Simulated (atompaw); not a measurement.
Plane-wave convergence, PAW (atompaw) potential for Mo

```json
{"Element": "molybdenum (Mo)", "Generator": "atompaw 4.2.0.5", "Type": "PAW", "Functional": "PBE", "Relativity": "scalar-relativistic", "Frozen core": "[Ar] 3d10", "Valence charge": "14", "Reference configuration": "4s2 4p6 4d5.5 5s0.5 5p0", "Partial waves": "4s (bound): rc 1.70 bohr; 5s (bound): rc 2.65 bohr; 4p (bound): rc 1.90 bohr; 5p (bound, empty): rc 2.65 bohr; 4d (bound): rc 2.65 bohr; 4d channel at 3.8 Ry: rc 2.65 bohr", "Local potential": "bessel scheme, radius 2.10 bohr", "Core correction": "smooth core density matched at 2.20 bohr", "Augmentation charge": "sinc compensation charge, radius 2.40 bohr; PAW radius 2.65 bohr; waves and projectors: custom rrkj gramschmidtortho"}
```

The pseudo-atom Hamiltonian at the reference potential is diagonalised in spherical Bessel functions j_l(qr) that vanish at 20 bohr, with q² up to the cutoff. All-electron valence levels (Ry): 4s -4.6446, 5s -0.2752, 4p -2.7479, 5p -0.0648, 4d -0.2181.

Q: How do the lowest levels (Ry) of each channel move with the cutoff, and are there ghosts?

A:

```csv
cutoff (Ry),s #1,s #2,s #3,p #1,p #2,p #3,d #1,d #2,f #1,f #2,Σ f·Δε (mRy)
8,-4.2933,-0.2751,0.0074,-1.5586,-0.0646,0.0523,-0.1303,0.0556,0.1038,0.2243,8321.2
10,-4.5063,-0.2752,0.0074,-2.2692,-0.0647,0.0523,-0.1999,0.0547,0.1038,0.2243,3249.3
12,-4.5954,-0.2752,0.0074,-2.5654,-0.0647,0.0523,-0.2153,0.0546,0.1038,0.2243,1208.9
15,-4.6297,-0.2752,0.0074,-2.7119,-0.0647,0.0523,-0.2177,0.0546,0.1038,0.2243,248.1
18,-4.6429,-0.2752,0.0074,-2.7383,-0.0647,0.0523,-0.2178,0.0546,0.1038,0.2243,62.7
21,-4.6440,-0.2752,0.0074,-2.7459,-0.0647,0.0523,-0.2180,0.0546,0.1038,0.2243,14.2
30,-4.6442,-0.2752,0.0074,-2.7474,-0.0647,0.0523,-0.2181,0.0546,0.1038,0.2243,4.1
35,-4.6444,-0.2752,0.0074,-2.7477,-0.0647,0.0523,-0.2181,0.0546,0.1038,0.2243,1.6
40,-4.6445,-0.2752,0.0074,-2.7479,-0.0647,0.0523,-0.2181,0.0546,0.1038,0.2243,0.6
45,-4.6445,-0.2752,0.0074,-2.7479,-0.0647,0.0523,-0.2181,0.0546,0.1038,0.2243,0.4
50,-4.6445,-0.2752,0.0074,-2.7479,-0.0647,0.0523,-0.2181,0.0546,0.1038,0.2243,0.4
400,-4.6445,-0.2752,0.0074,-2.7480,-0.0647,0.0523,-0.2181,0.0546,0.1038,0.2243,0.0
```

Result: no extra level below or beside the all-electron valence levels (s, p, d, f tested); 10 mRy is reached at 25 Ry and 1 mRy at 40 Ry.

Cost: the atompaw run behind this took 10 s on one thread (processor not recorded).
